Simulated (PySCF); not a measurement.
Spectrum to structure. Theory: TDDFT CAM-B3LYP/def2-SVPD, vertical, gas phase, core orbitals frozen in the response (PySCF 2.14.0, density-fitted response routines). Geometries: PBE0-D3(BJ)/def2-SVP, one conformer each. Relativistic effects are left out although some hold elements past zinc.

| state | E (eV) | f | main configurations (H = HOMO, L = LUMO) |
| --- | --- | --- | --- |
| S1 | 4.53 | 0.812 | H→L (92%) |
| S2 | 4.73 | 0.0011 | H-1→L (96%) |
| S3 | 5.62 | 0.0009 | H→L+2 (42%), H→L+1 (28%), H→L+10 (11%) |
| S4 | 6.27 | 0.0068 | H→L+1 (49%), H→L+6 (16%) |
| S5 | 6.35 | 0.0011 | H-3→L (78%), H-3→L+3 (10%) |
| S6 | 6.56 | 0.0004 | H→L+3 (70%), H-2→L (20%) |

Question: Which structure fits? All have the formula C7H10Ge.
A. `C=C(C)[C]1=CC=[CH][GeH2]1`
B. `[CH2]1C=C[C@@H]([GeH2]1)C#CC`
C. `C=CC#C/C=[C](\C)[GeH3]`

Answer: C. Its S1 lies at 4.53 eV; the nearest of the others has S1 at 4.00 eV. S1 is HOMO→LUMO (92%). Löwdin shares by element: HOMO carbon 66% or more (atoms not listed hold the other 34%); LUMO carbon 59% or more (atoms not listed hold the other 41%). At the same level the other candidates give, for their lowest levels:
- `C=C(C)[C]1=CC=[CH][GeH2]1`: 4.00 eV (f 0.213); 5.29 eV (f 0.000); 5.92 eV (f 0.001); 5.96 eV (f 0.004); 6.01 eV (f 0.033); HOMO -7.37, LUMO -0.68 eV
- `CC#C[C@H]1C=C[CH2][GeH2]1`: 6.01 eV (f 0.011); 6.37 eV (f 0.012); 6.39 eV (f 0.006); 6.52 eV (f 0.031); 6.68 eV (f 0.008); T1 4.33 eV; HOMO -7.94, LUMO 1.07 eV
Triplets come from the Tamm–Dancoff approximation.

Cost: 3 timed runs behind this (TDDFT CAM-B3LYP/def2-SVPD; inputs of 18 atoms) took 2.5 to 13 min of wall time each, on one thread of AMD EPYC or Arm Neoverse N1 (where recorded). Some hosts were shared, so the times are rough.
